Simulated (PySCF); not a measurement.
The aim was a calculation of C₆H₁₂, charge +1, doublet, at a GFN2-xTB geometry (a state made from the parent by changing its charge; the spin is typed, not shown lowest) with PBE/3-21G (PySCF).

PySCF was given this input:
```python
from pyscf import gto, scf, dft

mol = gto.Mole()
mol.atom = '''
    C    -0.678424    1.145666   -0.715008
    C     0.727529    1.223038   -0.094879
    C     1.414268   -0.107424   -0.149767
    C     0.678424   -1.145666    0.715008
    C    -0.727529   -1.223038    0.094879
    C    -1.414268    0.107424    0.149767
    H    -0.624647    0.815151   -1.751393
    H    -1.177301    2.112129   -0.675333
    H     1.262332    1.961632   -0.708880
    H     0.676974    1.601444    0.927253
    H     1.511220   -0.461663   -1.177199
    H     2.420548   -0.043301    0.288204
    H     1.177301   -2.112129    0.675333
    H     0.624647   -0.815151    1.751393
    H    -1.262332   -1.961632    0.708880
    H    -0.676974   -1.601444   -0.927253
    H    -1.511220    0.461663    1.177199
    H    -2.420548    0.043301   -0.288204
'''
mol.basis = '3-21g'
mol.charge = 1
mol.spin = 1
mol.verbose = 4
mol.unit = 'Bohr'
mol.build()

mf = dft.UKS(mol)
mf.xc = 'pbe'
mf.kernel()
```

It wrote (shortened):

```
PySCF version 2.14.0

[INPUT] verbose = 4
[INPUT] num. atoms = 18
[INPUT] num. electrons = 47
[INPUT] charge = 1
[INPUT] spin (= nelec alpha-beta = 2S) = 1
[INPUT] symmetry False subgroup None
[INPUT] Mole.unit = Bohr
[INPUT] Symbol           X                Y                Z      unit          X                Y                Z       unit  Magmom
[INPUT]  1 C     -0.359006520141   0.606260338526  -0.378365939225 AA   -0.678424000000   1.145666000000  -0.715008000000 Bohr   0.0
[INPUT]  2 C      0.384991767083   0.647203837689  -0.050207804595 AA    0.727529000000   1.223038000000  -0.094879000000 Bohr   0.0
[INPUT]  3 C      0.748398395733  -0.056846332706  -0.079253283348 AA    1.414268000000  -0.107424000000  -0.149767000000 Bohr   0.0
[INPUT]  4 C      0.359006520141  -0.606260338526   0.378365939225 AA    0.678424000000  -1.145666000000   0.715008000000 Bohr   0.0
[INPUT]  5 C     -0.384991767083  -0.647203837689   0.050207804595 AA   -0.727529000000  -1.223038000000   0.094879000000 Bohr   0.0
[INPUT]  6 C     -0.748398395733   0.056846332706   0.079253283348 AA   -1.414268000000   0.107424000000   0.149767000000 Bohr   0.0
[INPUT]  7 H     -0.330548957270   0.431359332659  -0.926797262965 AA   -0.624647000000   0.815151000000  -1.751393000000 Bohr   0.0
[INPUT]  8 H     -0.623000859593   1.117690533323  -0.357370833382 AA   -1.177301000000   2.112129000000  -0.675333000000 Bohr   0.0
[INPUT]  9 H      0.667997327015   1.038050950611  -0.375123141277 AA    1.262332000000   1.961632000000  -0.708880000000 Bohr   0.0
[INPUT] 10 H      0.358239213185   0.847447669365   0.490681156357 AA    0.676974000000   1.601444000000   0.927253000000 Bohr   0.0
[INPUT] 11 H      0.799703184687  -0.244301538725  -0.622946883518 AA    1.511220000000  -0.461663000000  -1.177199000000 Bohr   0.0
[INPUT] 12 H      1.280898839538  -0.022913902410   0.152510988896 AA    2.420548000000  -0.043301000000   0.288204000000 Bohr   0.0
[INPUT] 13 H      0.623000859593  -1.117690533323   0.357370833382 AA    1.177301000000  -2.112129000000   0.675333000000 Bohr   0.0
[INPUT] 14 H      0.330548957270  -0.431359332659   0.926797262965 AA    0.624647000000  -0.815151000000   1.751393000000 Bohr   0.0
[INPUT] 15 H     -0.667997327015  -1.038050950611   0.375123141277 AA   -1.262332000000  -1.961632000000   0.708880000000 Bohr   0.0
[INPUT] 16 H     -0.358239213185  -0.847447669365  -0.490681156357 AA   -0.676974000000  -1.601444000000  -0.927253000000 Bohr   0.0
[INPUT] 17 H     -0.799703184687   0.244301538725   0.622946883518 AA   -1.511220000000   0.461663000000   1.177199000000 Bohr   0.0
[INPUT] 18 H     -1.280898839538   0.022913902410  -0.152510988896 AA   -2.420548000000   0.043301000000  -0.288204000000 Bohr   0.0

nuclear repulsion = 488.557208200897
number of shells = 54
number of NR pGTOs = 126
number of NR cGTOs = 78
basis = 3-21g
ecp = {}

******** <class 'pyscf.dft.uks.UKS'> ********
method = UKS
initial guess = minao
damping factor = 0
level_shift factor = 0
DIIS = <class 'pyscf.scf.diis.CDIIS'>
diis_start_cycle = 1
diis_space = 8
diis_damp = 0
SCF conv_tol = 1e-09
SCF conv_tol_grad = None
SCF max_cycles = 50
direct_scf = True
direct_scf_tol = 1e-13
number electrons alpha = 24  beta = 23
XC library pyscf.dft.libxc version 7.1.2
    S. Lehtola, C. Steigemann, M. J. T. Oliveira, and M. A. L. Marques,  SoftwareX 7, 1–5 (2018)
XC functionals = pbe
    J. P. Perdew, K. Burke, and M. Ernzerhof,  Phys. Rev. Lett. 77, 3865 (1996)
    J. P. Perdew, K. Burke, and M. Ernzerhof,  Phys. Rev. Lett. 78, 1396 (1997)
    J. P. Perdew, K. Burke, and M. Ernzerhof,  Phys. Rev. Lett. 77, 3865 (1996)
    J. P. Perdew, K. Burke, and M. Ernzerhof,  Phys. Rev. Lett. 78, 1396 (1997)
radial grids:
    Treutler-Ahlrichs [JCP 102, 346 (1995); DOI:10.1063/1.469408] (M4) radial grids

becke partition: Becke, JCP 88, 2547 (1988); DOI:10.1063/1.454033
pruning grids: <function nwchem_prune>
grids dens level: 3
symmetrized grids: False
atomic radii adjust function: <function treutler_atomic_radii_adjust>
small_rho_cutoff = 0
Set gradient conv threshold to 3.16228e-05
tot grids = 202408
init E= -242.510307118242

cycle= 1 E= -217.000008980863  delta_E= 25.5  |g|= 2.15  |ddm|= 15.1
cycle= 2 E= -211.734648794369  delta_E= 5.27  |g|= 4.25  |ddm|= 85.7
cycle= 3 E= -218.733798088573  delta_E=   -7  |g|= 0.144  |ddm|= 87.9
cycle= 4 E= -218.745325736228  delta_E= -0.0115  |g|= 0.0262  |ddm|= 1.27
cycle= 5 E= -218.745634762101  delta_E= -0.000309  |g|= 0.00518  |ddm|= 0.165
cycle= 6 E= -218.745643789316  delta_E= -9.03e-06  |g|= 0.00066  |ddm|= 0.0259
cycle= 7 E= -218.745643938751  delta_E= -1.49e-07  |g|= 7.24e-05  |ddm|= 0.00301
cycle= 8 E= -218.745643940816  delta_E= -2.07e-09  |g|= 1.03e-05  |ddm|= 0.000494
cycle= 9 E= -218.745643940861  delta_E= -4.45e-11  |g|= 9.32e-07  |ddm|= 6.52e-05
Extra cycle  E= -218.745643940861  delta_E= 3.41e-13  |g|= 8.69e-07  |ddm|= 7.42e-06
converged SCF energy = -218.745643940861  <S^2> = 0.75039497  2S+1 = 2.0003949
```

### Question
Diagnose this run.

### Answer
unit='Bohr' was typed over coordinates in ångström. The run ends without an error, but with the wrong result: -218.74564 Eh against -233.92275 Eh for the correct input (15.18 Eh). Signs: nuclear repulsion 488.56 Eh in place of 258.53 Eh. Mend: drop the unit.
```diff
 mol.spin = 1
-mol.unit = 'Bohr'
 mol.build()
```
